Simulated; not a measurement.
Coupled-cluster diagnostics for InMe2Br (C2H6BrIn).

Geometry of the singlet (r2SCAN-D4/def2-SVP):

Cartesian coordinates in Å:
```
In -0.1246 -0.3905 -0.1991
C 0.8701 -0.7500 1.6788
H 0.2765 -0.3237 2.5017
H 1.8625 -0.2748 1.6792
H 0.9781 -1.8326 1.8281
C -0.6906 1.3134 -1.3914
H -1.2576 0.9685 -2.2663
H 0.2110 1.8483 -1.7265
H -1.3081 2.0039 -0.7977
Br -0.8173 -2.5625 -1.3066
```

In the def2 sets In takes a core potential; there is no spin–orbit coupling. Correlated methods freeze 15 core orbitals; core or outer-core shells of In, Br are correlated, in sets that lack core-valence functions.

Task: Estimate the CCSD(T) correlation energy, the shares of MP2 and (T), T1 and the reference's ⟨S²⟩ for: charge 0, singlet, own geometry in def2-TZVP; and the rough time on 4 threads of Arm Neoverse V2 on a shared host.

Result: 
| state | basis | correlation (eV) | MP2 share (%) | (T) share (%) | T1 | ⟨S²⟩ (pure) | wall time |
| --- | --- | --- | --- | --- | --- | --- | --- |
| charge 0, singlet, own geometry | def2-TZVP | -26.305 | 93.7 | 3.4 | 0.011 | 0.00 (0.00) | 1.9 min |
Customary marks for T1 are 0.02 (closed shells), 0.045 (open shells) and about 0.05 (3d metals). T1 stays under 0.02 throughout.
